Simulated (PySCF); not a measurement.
## Correlation energy of Md⁷⁴⁺ (mendelevium, charge +74)

Starting occupation: [Ar] 3d9, 3d3/2 with m_j = -1/2, +1/2, +3/2, 3d5/2 with m_j = -5/2, -3/2, -1/2, +1/2, +3/2, +5/2. All numbers are calculated (PySCF 2.14, X2C-1e with screened-nucleus spin-orbit coupling, Gaussian nucleus, in an even-tempered Gaussian basis (15 s from 28 bohr⁻², ratio 2.8; 13 p from 37 bohr⁻², ratio 2.8; 8 d from 37 bohr⁻², ratio 2.8; 3 f from 130 bohr⁻², ratio 3)). Frozen: [Ne]; 17 electrons correlated; the 70 highest virtual spinors left out.

MP2 pair energies summed by pair of shells (mhartree):

```
       pair   energy  share (%)
3d3/2-3d5/2  -139.06       21.6
3d5/2-3d5/2  -130.90       20.4
3d5/2-3p3/2   -72.12       11.2
3d5/2-3p1/2   -53.38        8.3
3d3/2-3p3/2   -39.97        6.2
3d5/2-3s1/2   -31.45        4.9
3p1/2-3p3/2   -30.59        4.8
3d3/2-3p1/2   -29.29        4.6
3d3/2-3d3/2   -28.67        4.5
3p3/2-3p3/2   -27.24        4.2
3p3/2-3s1/2   -19.05        3.0
3d3/2-3s1/2   -16.31        2.5
3p1/2-3s1/2   -11.94        1.9
3p1/2-3p1/2    -7.59        1.2
3s1/2-3s1/2    -5.22        0.8
```

Total MP2 correlation energy: -642.79 mhartree.

At this charge the one-electron X2C treatment keeps the bare 1/r₁₂, with no two-electron picture change or Breit term. The effect here is smaller than on the frozen 1s shell.
